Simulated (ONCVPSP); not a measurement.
## Scattering properties, ONCV potential for Fm

```
Element                 : Fm
Generator               : ONCVPSP 4.0.1
Type                    : optimised norm-conserving Vanderbilt (ONCV)
Functional              : PBE
Relativity              : fully relativistic
Frozen core             : [Xe] 4f14 5d10 5f11
Valence charge          : 11
Reference configuration : 6s2 6p6 6d1 7s0.5 (charge +1.5)
Partial waves           : 6s+7s: rc 2.35 bohr, ncon 4, nbas 8, qcut 6.8 1/bohr, 2 projectors; 6p: rc 2.25 bohr, ncon 4, nbas 7, qcut 5 1/bohr, 2 projectors, debl 1.2 Ha; 6d: rc 3.90 bohr, ncon 3, nbas 8, qcut 3.7 1/bohr, 2 projectors, debl 2.6 Ha
Local potential         : polynomial inside 1.95 bohr (lpopt 5, dvloc0 1 Ha)
Core correction         : Teter function, fcfact 3.75, rcfact 1
```

Open shells are filled in proportion to 2j + 1.

In the p channel the program set the typed energies aside and used -1.294, 0.250 Ha (j = l + 1/2; the other j can differ).

The phase is arctan(r·R′/R) of the radial function R(r), unwrapped; energies in Ha, scanned from -4 to 5 Ha. A pole is an energy at which the radial function vanishes at the test radius. The pseudo phase is shifted by a multiple of π to meet the all-electron one at the reference energy, and phase errors are pseudo minus all-electron; the curves can meet again beyond the range given. Levels narrower than the energy grid can be missing from the lists of poles.

```csv
channel,radius (bohr),reference energy (Ha),"poles, all-electron","poles, pseudo",unbroken range about the reference energy with phases within 0.05 rad,phase error 1 Ha above the reference energy (rad)
s,2.39,-0.50,"-2.66, 2.06","-2.66, 2.00",below 3.3,-0.001
p3/2,2.29,-1.29,"-0.84, 4.49","-0.84, 4.88",the whole range,+0.000
p1/2,2.29,-1.86,"-1.65, 3.38","-1.65, 3.26",below 4.6,-0.000
d5/2,3.95,-0.39,"-0.28, 1.13, 3.45","-0.28, 1.22, 3.60",below 0.0,+0.059
d3/2,3.95,-0.42,"-0.33, 1.05, 3.34","-0.33, 1.17, 3.57",below 0.0,+0.071
```

Phases in the d5/2 channel:

```csv
E (Ha),all-electron,pseudo
-3.98,1.467,1.467
-3.74,1.464,1.463
-3.50,1.459,1.458
-3.26,1.454,1.453
-3.02,1.448,1.448
-2.78,1.442,1.441
-2.54,1.434,1.433
-2.30,1.424,1.423
-2.06,1.413,1.412
-1.82,1.398,1.397
-1.58,1.379,1.377
-1.34,1.352,1.350
-1.10,1.308,1.306
-0.86,1.224,1.222
-0.62,0.930,0.928
-0.38,-1.292,-1.292
-0.14,-1.774,-1.765
0.10,-2.290,-2.189
0.34,-4.024,-3.778
0.58,-4.487,-4.422
0.82,-4.621,-4.587
1.06,-4.695,-4.671
1.30,-4.755,-4.734
1.54,-4.824,-4.804
1.78,-4.951,-4.930
2.02,-5.530,-5.497
2.26,-7.378,-7.377
2.50,-7.664,-7.657
2.74,-7.751,-7.742
2.98,-7.797,-7.787
3.22,-7.829,-7.817
3.46,-7.855,-7.841
3.70,-7.881,-7.863
3.94,-7.910,-7.888
4.18,-7.950,-7.923
4.42,-8.023,-7.999
4.66,-8.246,-8.613
4.90,-10.019,-10.806
```

Run time: the ONCVPSP run behind this needed 8.7 s (wall time) on one thread (processor not recorded).
